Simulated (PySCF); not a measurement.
**How methods differ on the ionisation energy of Pu⁷³⁺**

Pu⁷³⁺ [Ar] 3d3 (4F) → Pu⁷⁴⁺ [Ar] 3d2 (3F), as a difference of total energies. All numbers are calculated (PySCF 2.14, scalar relativity by spin-free X2C-1e, in an uncontracted even-tempered set (17 s from 24 bohr⁻², ratio 2.5; 13 p from 31 bohr⁻², ratio 2.5; 7 d from 31 bohr⁻², ratio 2.5; 4 f from 110 bohr⁻², ratio 2.7; 3 g from 170 bohr⁻², ratio 2.7)). Correlated levels: outer shells: [Ne] frozen; virtual orbitals above 40 to 60 times the deepest correlated orbital energy dropped. The calculations carry no spin-orbit coupling.

```tsv
method	ionisation energy (eV)
UHF	9203.6
LDA	9200.5
PBE	9201.3
PBE0	9202.3
r2SCAN	9204.7
r2SCAN0	9204.8
BHandHLYP	9203.4
MP2 (outer shells)	9203.7
SCS-MP2 (outer shells)	9203.3
```

Spin-orbit coupling is strong in these open shells (close to jj coupling). The scalar numbers leave it out and a first-order estimate fails, so it can dominate the gap to the real levels.

Breit and QED terms and the two-electron picture change are absent.

For comparison: 9310 ± 90 eV (theoretical estimate listed by NIST; NIST Atomic Spectra Database, ionization energies).
